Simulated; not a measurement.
Problem. Excited configurations of neutral neptunium: one electron is placed in a higher orbital outside [Rn] 5f4 6d1 7s1. The ground configuration is [Rn] 5f4 6d1 7s2. Method: Dirac Kohn-Sham, LDA (Slater exchange, Perdew-Wang correlation), spin-unpolarised, spherical densities, finite nucleus; open shells are shared between the two j in proportion to 2j + 1; Fermi nuclear charge, rms radius 5.7436 fm; computed with a radial shooting solver on a logarithmic mesh with Libxc functionals. Excitation = E - E(ground); binding = E(ion) - E, where the ion is the core of charge +1; n* = 1/sqrt(2 binding) in atomic units, and the quantum defect is n - n*. Eigenvalue and <r> are those of j = l + 1/2.

outer orbital  excitation (eV)  binding (eV)     n*  quantum defect  eigenvalue (eV)  <r> (bohr)
7p                       3.286         3.750  1.905           5.095           -1.711       5.938
7d                       5.533         1.504  3.008           3.992           -0.716       11.53
7f                       6.378         0.659  4.545           2.455           -0.372       27.95

Estimate the row for 6f.

Solution. excitation (eV) 6.103; binding (eV) 0.934; n* 3.817; quantum defect 2.183; eigenvalue (eV) -0.429; <r> (bohr) 16.68. The Delta-SCF ionisation energy is 7.037 eV (NIST Atomic Spectra Database: 6.266 eV, measured). Self-interaction in the functional shifts the binding energies and quantum defects, so they are the method's values and not measured ones. Spin polarisation and multiplet splitting are left out, so open shells lie too high by an amount that depends on their filling. Sharing an open shell by 2j + 1 raises it above the true ground level by a part of the spin-orbit splitting, which enters the differences from NIST.

Beside tabulated values, note that spin-unpolarised runs miss the spin-polarisation part of the exchange energy of open shells.

Timing: 6 timed runs behind this took 0.23 to 0.28 s of wall time each (median 0.24 s), on one thread (processor not recorded).
